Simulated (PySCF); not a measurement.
A PySCF script (with the pyscf-properties extension) for the NMR shieldings of SMILES C/C=[CH]\[Ge@@H]([Cl])[CH]=O, C₄H₇ClGeO, on a GFN2-xTB geometry:

```python
import basis_set_exchange as bse
import numpy as np
from pyscf import gto, dft
from pyscf.prop import nmr

atoms = """
C    -1.745515    0.815123   -0.044261
C    -1.504461   -0.596691   -0.443740
C    -0.384526   -1.275885   -0.233800
Ge    1.233039   -0.585580    0.656447
Cl    2.674561   -2.135328    0.613612
C     2.116404    0.993077   -0.264844
O     1.814041    2.133691   -0.071211
H    -2.589298    0.869235    0.643093
H    -0.866933    1.244183    0.434303
H    -1.998412    1.412138   -0.919910
H    -2.335364   -1.080916   -0.947323
H    -0.308484   -2.300036   -0.576162
H     0.974529   -0.229974    2.119123
H     2.919740    0.736490   -0.987493
"""
names = dict.fromkeys(["C", "Ge", "Cl", "O", "H"], "pcSseg-1")
basis = {el: gto.basis.parse(bse.get_basis(n, elements=[el], fmt="nwchem")) for el, n in names.items()}
mol = gto.M(atom=atoms, basis=basis, charge=0, verbose=0)
mf = dft.RKS(mol, xc="PBE0")
mf.grids.level = 2
mf.grids.alignment = dft.numint.BLKSIZE   # the property module wants whole blocks of grid points
mf.conv_tol = 1e-9
mf.kernel()

calc = nmr.RKS(mf)   # GIAO
C = mf.mo_coeff
Co = C[:, mf.mo_occ > 0]
resp = mf.gen_response(singlet=True, hermi=2)
def vind(x):   # induced exchange potential for any number of trial vectors
    d = np.einsum("pi,xij,qj->xpq", C, 2 * x.reshape(-1, C.shape[1], Co.shape[1]), Co, optimize=True)
    return np.einsum("xpq,pi,qj->xij", resp(d - d.transpose(0, 2, 1)), C, Co, optimize=True).ravel()
mo1, _ = nmr.rhf.solve_mo1(calc, with_cphf=vind)
sigma = calc.kernel(mo1)
for i, s in enumerate(sigma):   # ppm
    w = np.linalg.eigvalsh((s + s.T) / 2)
    print("%2d %-2s iso %8.1f  s11 %8.1f  s22 %8.1f  s33 %8.1f" % (i, mol.atom_pure_symbol(i), w.mean(), *w))
```

Q: What does it print?

A: 
```
 0 C  iso    160.7  s11    148.6  s22    151.1  s33    182.5
 1 C  iso     31.3  s11    -92.1  s22     27.4  s33    158.6
 2 C  iso     54.5  s11    -40.9  s22     77.5  s33    126.8
 3 Ge iso   1400.0  s11   1256.8  s22   1389.3  s33   1554.0
 4 Cl iso   1029.2  s11   1009.6  s22   1031.6  s33   1046.3
 5 C  iso    -50.1  s11   -140.8  s22    -82.9  s33     73.4
 6 O  iso   -538.4  s11  -1463.9  s22   -518.1  s33    366.9
 7 H  iso     29.6  s11     26.2  s22     27.1  s33     35.6
 8 H  iso     30.2  s11     25.4  s22     31.7  s33     33.5
 9 H  iso     29.7  s11     26.5  s22     27.1  s33     35.5
10 H  iso     24.8  s11     22.8  s22     23.8  s33     27.8
11 H  iso     26.0  s11     23.1  s22     25.5  s33     29.5
12 H  iso     26.0  s11     18.9  s22     22.4  s33     36.7
13 H  iso     19.8  s11     13.9  s22     19.6  s33     26.0
```

These numbers come from an equivalent density-fitted implementation of the same equations, which agrees with the script to about 0.01 ppm for H and up to a few tenths of a ppm for heavy atoms, so last digits may differ.

Relativistic effects, spin–orbit coupling among them, are left out; they matter for Ge and for the light atoms bonded to it.

Size and cost of the density-fitted run: 185 basis functions, 46 s wall time on 1 thread of an Arm Neoverse V2, shared host; peak memory 0.77 GiB.
